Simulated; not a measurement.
All-electron calculation, scalar-relativistic Kohn-Sham, SCAN, spin-polarised, spherical densities, finite nucleus; open shells are filled with parallel spins first (spin-orbit coupling, left out, can overturn this in heavy ions); meta-GGA in the generalised Kohn-Sham scheme; Fermi nuclear charge, rms radius of each element as measured or else 0.836 A^(1/3) + 0.57 fm. Program: a radial shooting solver on a logarithmic mesh with Libxc functionals. Each species is in its NIST ground configuration. Rank Th2+, Np2+, Fm2+, Bk2+, U2+, Am2+, Md2+, Pu2+, No2+, Cm2+, Es2+, Pa2+, Cf2+ by Delta-SCF ionisation energy (eV), largest first.

Answer. No2+ 28.701, Md2+ 27.577, Fm2+ 26.426, Es2+ 25.207, Am2+ 24.006, Cf2+ 23.844, Pu2+ 22.765, Bk2+ 22.320, Np2+ 21.478, Cm2+ 20.667, U2+ 20.106, Pa2+ 18.150, Th2+ 17.586.

Time and hardware: 26 timed runs behind this took 0.35 to 0.52 s of wall time each (median 0.41 s), on one thread (processor not recorded).
